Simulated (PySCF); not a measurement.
## Finite-field polarisability of Rn (radon, neutral)

[Rn], closed-shell 1S. All numbers are calculated (PySCF 2.14, a scalar-relativistic core potential, in aug-cc-pVQZ-PP with one added diffuse shell each of s, p, d, f, g type with ECP60MDF (8s8p6d4f3g, 117 functions)). Frozen: 5s2 5p6 5d10. Energy changes in a uniform field (μhartree):

```csv
axis,F (au),HF,MP2,CCSD,CCSD(T)
x,0.0025,-102.589,-105.907,-105.120,-105.900
x,0.005,-410.531,-423.827,-420.674,-423.799
```

Task: Derive α along x at CCSD(T) from the two fields.

Result: With ΔE = −αF²/2 − γF⁴/24, α = −(16 ΔE(F) − ΔE(2F))/(6F²) = 33.88 bohr³.

Task: And the mean polarisability at each level?

Result: HF 32.82, MP2 33.88, CCSD 33.63, CCSD(T) 33.88 bohr³. Reference: 35 ± 2 bohr³ (recommended; Schwerdtfeger and Nagle, table of static dipole polarizabilities (2023 update)).

The same two fields give the second hyperpolarisability, to two digits from the fit; its basis error is larger: HF 9000, MP2 10000, CCSD 9800, CCSD(T) 10000 au.
